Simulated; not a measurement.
Values are calculated unless marked as measured or tabulated.
Lr+, 102 electrons, occupied as [Rn] 5f14 7s2 (the NIST ground configuration). Level of theory: scalar-relativistic Kohn-Sham, BLYP, spin-polarised, spherical densities, finite nucleus; Fermi nuclear charge, rms radius 5.95 fm (estimated from 0.836 A^(1/3) + 0.57 fm) (a radial shooting solver on a logarithmic mesh with Libxc functionals).

X-ray form factor f0, the Fourier transform of the density (f0(0) = 102):

sin(theta)/lambda (1/angstrom),f0 (electrons)
0.05,100.757
0.1,97.512
0.15,93.189
0.2,88.448
0.25,83.609
0.3,78.846
0.4,70.038
0.5,62.584
0.6,56.457
0.8,47.167
1,40.460
1.25,34.184
1.5,29.181
2,21.377

Timing: the calculation behind this took 0.37 s of wall time on one thread (processor not recorded).
